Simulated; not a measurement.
Cl2Si, SMILES `Cl[Si]Cl` (charge 0, multiplicity 3).

Cartesian coordinates (Å):
SMILES: Cl[Si]Cl
```xyz
3

Cl    -1.7542    -0.3524     0.0000
Si    -0.0011     0.6993     0.0000
Cl     1.7553    -0.3469     0.0000
```
Charge 0, spin multiplicity 3.

Task: For this triplet (an excited state; the ground state of SiCl2 is a singlet), give the CASSCF energy and the corrected energy for frozen-core SC-NEVPT2@CASSCF(2e,2o)/cc-pVTZ // PBE0-D3(BJ)/def2-TZVP.

Result: 
- CASSCF energy = -1207.9977 Ha
- corrected energy = -1208.4409 Ha
